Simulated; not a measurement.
The numbers below are computed, except where a source is named.
Ionisation ladder of manganese, from Mn22+ to Mn24+. Each ion is in the ground configuration listed by NIST, and IE = E(next ion) - E(this ion), with E = 0 for the bare nucleus. Code: a radial shooting solver on a logarithmic mesh with Libxc functionals. Model: scalar-relativistic Kohn-Sham, PBE, spin-polarised, spherical densities, finite nucleus; open shells are filled with parallel spins first; Fermi nuclear charge, rms radius 3.7057 fm.

species  configuration  E (hartree)  IE, Delta-SCF (eV)  -e(HOMO) (eV)   HOMO  IE, NIST (eV)    kind  error (eV)
Mn22+         [He] 2s1   -683.52038              1882.8         1845.0  2s up         1879.9  theory        +3.0
Mn23+             [He]   -614.32726              8145.3         7991.7     1s         8140.8  theory        +4.5
Mn24+              1s1   -314.99246              8571.4         8414.2  1s up         8572.0  theory        -0.6

Reference values: NIST Atomic Spectra Database (exp. = measured, semi-emp. = semi-empirical, theory = theoretical value adopted there). The ionisation energy per charge of the ion left behind rises most, in proportion, at Mn23+ ([He]), from 81.863 to 339.39 eV.

Run times: 3 timed runs behind this needed 0.05 to 0.08 s of wall time each, on one thread (processor not recorded).
